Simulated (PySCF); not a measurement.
Predicted spectroscopic data

[PySCF: PBE0/pcSseg-1 with gauge-including orbitals; GFN2-xTB geometry; non-relativistic; gas phase; a single conformation; equivalent nuclei averaged]

Shifts are taken against calculated references (same method and geometry level): TMS for 1H (σ = 31.72 ppm) and 13C (σ = 186.93 ppm). Splittings of carbon signals by F and P are missing where no couplings were computed. Where no couplings were computed, multiplicities follow the n + 1 count of equivalent neighbours, and m marks all less simple cases (inequivalent or close neighbours, rings, F or P nearby). Shifts are as computed. Against solution values, carbons near 30 ppm lie about +3 ppm off and those near 130 ppm about +5 ppm; carbons on Cl a further +6 ppm. Of 1211 compounds with measured shifts, 218 miss one by over three times the rms of a fit or turn the order of signals round; such compounds aren't used in these exercises. Carbons bonded to Cl come out too deshielded.

Compound 1 (C$_{6}$H$_{6}$NP$_{3}$). 1H NMR (400 MHz, computed): δ 11.19 (m, 1H), 3.77 (m, 2H), 1.45 (t, 3H). 13C{1H} NMR (computed): δ 223.5 (C), 190.0 (CH), 173.3 (C), 126.7 (C), 41.6 (CH2), 32.0 (CH3). Structure: `C1(C#N)=PC(CC)=PC=P1`.

Compound 2 (C$_{3}$H$_{9}$ClOSi$_{2}$). 1H NMR (400 MHz, computed): δ 5.15 (m, 1H), 5.10 (m, 1H), 5.05 (m, 1H), 4.88 (m, 1H), 3.21 (m, 1H), 2.61 (m, 1H), 2.06 (m, 1H), 1.02 (m, 1H), 0.90 (m, 1H). 13C{1H} NMR (computed): δ 48.1, 35.0, 15.2. Structure: `Cl[C@H]1CC[SiH2]O[SiH2]1`.

Of two timed runs behind this (PBE0/pcSseg-1 NMR shielding; inputs of 16 atoms), the shorter took 47 s of wall time and the longer 53 s, on one thread of Intel Xeon Platinum 8488C. The hosts were shared with other jobs.
